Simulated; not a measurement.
C₆H₁₉N₃OSn (`C[N](C)[Sn]([OH])([N](C)C)[N](C)C`), relaxed with RKS PBE0-D4/def2-TZVP from a PBE-D4/def2-SVP geometry. The force threshold is 0.005 eV/Å; the program also tests the step.

Total charge 0; spin multiplicity 1. Sn takes the def2 core potential.

Start:

```xyz
30

C     2.544   -1.560   -0.652
N     1.253   -1.491    0.001
C     0.423   -2.670   -0.145
Sn    0.359    0.338    0.236
O     1.838    1.609    0.790
N    -0.515    1.164   -1.438
C    -0.683    2.607   -1.472
C    -0.119    0.595   -2.714
N    -1.139   -0.016    1.594
C    -0.769   -0.445    2.927
C    -2.345    0.784    1.525
H     2.484   -1.726   -1.759
H     3.151   -2.400   -0.235
H     3.112   -0.623   -0.480
H    -0.547   -2.519    0.371
H     0.207   -2.940   -1.212
H     0.917   -3.559    0.316
H     2.239    1.291    1.622
H    -1.472    2.880   -2.212
H     0.242    3.170   -1.757
H    -1.015    2.990   -0.485
H     0.031   -0.501   -2.624
H     0.822    1.031   -3.139
H    -0.919    0.757   -3.475
H     0.138   -1.085    2.891
H    -1.585   -1.061    3.376
H    -0.571    0.394    3.644
H    -2.566    1.049    0.471
H    -2.302    1.732    2.122
H    -3.216    0.203    1.912
```

```tsv
step	energy (eV)	largest force (eV/Å)	largest move (Å)
1	-18870.7254	0.997	0.000
2	-18870.9124	0.190	0.088
3	-18870.9288	0.044	0.033
4	-18870.9297	0.024	0.023
5	-18870.9302	0.019	0.033
6	-18870.9304	0.012	0.021
7	-18870.9305	0.007	0.021
8	-18870.9306	0.006	0.015
9	-18870.9306	0.003	0.016
10	-18870.9306	0.006	0.018
11	-18870.9307	0.004	0.021
12	-18870.9307	0.006	0.022
13	-18870.9307	0.005	0.015
14	-18870.9307	0.004	0.009
```

End:

```xyz
30

C     2.522   -1.516   -0.666
N     1.241   -1.450   -0.010
C     0.457   -2.652   -0.143
Sn    0.336    0.322    0.232
O     1.729    1.579    0.848
N    -0.466    1.156   -1.409
C    -0.580    2.594   -1.474
C    -0.181    0.556   -2.690
N    -1.128   -0.013    1.562
C    -0.780   -0.463    2.886
C    -2.327    0.787    1.521
H     2.443   -1.704   -1.749
H     3.129   -2.327   -0.241
H     3.076   -0.584   -0.525
H    -0.504   -2.541    0.364
H     0.258   -2.923   -1.193
H     0.980   -3.503    0.315
H     2.078    1.359    1.715
H    -1.402    2.876   -2.146
H     0.333    3.086   -1.843
H    -0.802    3.014   -0.490
H    -0.078   -0.528   -2.598
H     0.740    0.943   -3.157
H    -1.005    0.748   -3.391
H     0.115   -1.091    2.857
H    -1.592   -1.072    3.307
H    -0.594    0.362    3.594
H    -2.552    1.083    0.494
H    -2.264    1.699    2.137
H    -3.183    0.205    1.892
```

It took 35 s on 11 threads of an AMD EPYC 7R13 on a shared host and a whole NVIDIA H100 80 GB, with 1.3 GiB of host memory at the peak.
